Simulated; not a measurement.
Gas-phase electronic energies from the program, PBE0-D4/def2-TZVP geometries. CCSD(T)/CBS is the MP2 limit (def2-TZVPP, def2-QZVPP) plus CCSD(T) − MP2 in def2-TZVPP, frozen cores. For Se outer-core shells are correlated without core-valence functions, which leaves a few kJ/mol of doubt a bond. Scalar relativity is left out up to krypton. Each species was taken in one conformer, which may not be the lowest.

`CC[SiH2][SeH]` + `SCBCl` → `CC[SiH2]CS` + `ClB[SeH]`  (redistribution)

`CC[SiH2][SeH]`:

Cartesian coordinates in Å:
```
C 1.111 0.506 -1.021
C 0.679 0.361 0.433
Si -0.663 -0.914 0.711
Se -2.568 -0.463 -0.470
H 1.508 -0.434 -1.413
H 1.890 1.264 -1.132
H 0.270 0.795 -1.655
H 1.528 0.073 1.066
H 0.321 1.319 0.828
H -0.248 -2.246 0.196
H -0.981 -1.021 2.160
H -2.848 0.760 0.296
```

`SCBCl`:

Z-matrix (Å, degrees):
```
C
B 1 1.558
S 1 1.809 2 111.5
H 1 1.096 2 108.3 3 -122.5
H 1 1.096 2 108.3 3 122.4
Cl 2 1.746 1 118.7 3 180.0
H 2 1.192 1 124.4 3 -0.1
H 3 1.343 1 97.5 2 180.0
```

`CC[SiH2]CS`:

Z-matrix (Å, degrees):
```
C
C 1 1.526
H 1 1.093 2 111.6
H 1 1.094 2 111.7 3 -120.0
H 1 1.093 2 111.4 3 120.1
Si 2 1.876 1 113.7 3 -178.3
H 2 1.095 1 110.7 3 58.9
H 2 1.095 1 110.3 3 -57.6
C 6 1.883 2 111.5 1 -54.8
H 6 1.487 2 110.7 1 -175.9
H 6 1.494 2 109.1 1 64.5
S 9 1.814 6 112.9 2 -57.8
H 9 1.092 6 112.4 2 68.0
H 9 1.093 6 108.8 2 -173.9
H 12 1.342 9 97.6 6 54.1
```

`ClB[SeH]`:

```xyz
5

Cl   -0.356   -1.416   -1.615
B     0.178   -0.400   -0.304
Se   -1.016    0.933    0.381
H     1.268   -0.546    0.145
H    -0.074    1.428    1.393
```

| species | CCSD(T)/CBS(def2) energy (Eh) |
| --- | --- |
| `CC[SiH2][SeH]` | -2770.73720 |
| `SCBCl` | -922.83743 |
| `CC[SiH2]CS` | -807.04107 |
| `ClB[SeH]` | -2886.53463 |

(1) Work out ΔE.

Largest T1 diagnostic among the species: 0.012.

Results:

(1) ΔE = (-807.04107) + (-2886.53463) − (-2770.73720) − (-922.83743) = -0.00107 Eh = -2.8 kJ/mol.

From PBE to PBE0 (25 % exact exchange), in def2-TZVPP and without D4, ΔE moves by +4.5 kJ/mol. The D4 term adds −4.7 kJ/mol with B3LYP and −2.6 kJ/mol with PBE0; it sums over pairs of atoms, weighted by their polarisabilities, and B3LYP, whose exchange is more repulsive, gets the larger term.

B3LYP here is the variant with VWN-RPA as its local correlation; programs differ in this.

Wall times of runs on species here (5 to 15 atoms): PBE0-D4/def2-TZVPP single point (4 runs), 2.1 to 5 s each on 2 to 4 threads, plus one NVIDIA H100 GPU for one of the runs; MP2/def2-QZVPP single point (4 runs), 4.2 to 30 s each on 2 to 4 threads, plus one NVIDIA H100 GPU for one of the runs; CCSD(T)/def2-TZVPP single point (4 runs), 4.9 s to 3.2 min each on 2 to 4 threads, plus one NVIDIA H100 GPU for one of the runs; PBE0-D4/def2-TZVP vibrational analysis (2 runs), 90 s to 2.8 min each on 2 threads. They ran on various AMD EPYC, Arm Neoverse and Intel Xeon processors (where recorded). Some hosts and some GPUs were shared with other jobs. The program was a development build.
